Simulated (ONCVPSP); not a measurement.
**Cutoff test, Md, ONCV**

Md (Z = 101), optimised norm-conserving Vanderbilt (ONCV), made with ONCVPSP 4.0.1 (PBEsol, scalar-relativistic). Core [Xe] 4f14 5d10 5f12, reference 6s2 6p6 6d1.5 7s1.5. Waves: 6s+7s: rc 1.85 bohr, ncon 4, nbas 8, qcut 5.5 1/bohr, 2 projectors; 6p: rc 2.15 bohr, ncon 4, nbas 8, qcut 6.6 1/bohr, 1 projector; 6d: rc 2.65 bohr, ncon 3, nbas 7, qcut 3.8 1/bohr, 2 projectors, debl 1.2 Ha. Local part: polynomial inside 1.70 bohr (lpopt 3, dvloc0 6 Ha). Core correction: polynomial model core, fcfact 0.55.

Task: For each optimised wave give the share of its norm inside rc, the residual kinetic energy above qcut (Ha) and the cutoffs (Ha) for errors of 10, 1, 0.1 and 0.01 mHa per electron.

Result:

```json
{"wave": "6s", "norm inside rc": "0.935", "residual KE": "2.2e-04", "10 mHa": "10.2", "1 mHa": "13.2", "0.1 mHa": "27.1", "0.01 mHa": "52.9"}
{"wave": "7s", "norm inside rc": "0.051", "residual KE": "1.3e-04", "10 mHa": "8.0", "1 mHa": "12.3", "0.1 mHa": "16.0", "0.01 mHa": "40.2"}
{"wave": "6p", "norm inside rc": "0.874", "residual KE": "4.4e-07", "10 mHa": "5.8", "1 mHa": "13.4", "0.1 mHa": "16.6", "0.01 mHa": "18.9"}
{"wave": "6d", "norm inside rc": "0.426", "residual KE": "1.3e-04", "10 mHa": "4.4", "1 mHa": "6.0", "0.1 mHa": "7.7", "0.01 mHa": "25.2"}
{"wave": "d projector 2", "norm inside rc": "0.135", "residual KE": "7.0e-04", "10 mHa": "5.3", "1 mHa": "7.0", "0.1 mHa": "10.6", "0.01 mHa": "20.5"}
```

The occupied waves need 13 Ha and 27 Ha for 1 and 0.1 mHa. 1 of 4 tests not solved or not reliable.

Timing: the ONCVPSP run behind this took 9.8 s on one thread (processor not recorded).
